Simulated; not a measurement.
Ag2 (SMILES [Ag][Ag]), singlet, geometry from GFN2-xTB (such geometries of metal compounds can be far from the true shape) (core potentials on Ag).

Input for the program:
Input:
```yaml
crystal:
  periodic: [false, false, false]
  atoms:
    - {symbol: Ag, position_ang: [-0.00000000, -0.00000000, -1.29645102]}
    - {symbol: Ag, position_ang: [0.00000000, 0.00000000, 1.29645102]}
basis:
  gaussian:
    orbitals: def2-SVPD
hamiltonian:
  xc: {name: SVWN5}
```

Task: Predict the number of basis functions from SVWN5/def2-SVPD.

Result: 68

Task: What is the computed total energy (SVWN5/def2-SVPD)?

Result: -293.431811 Ha
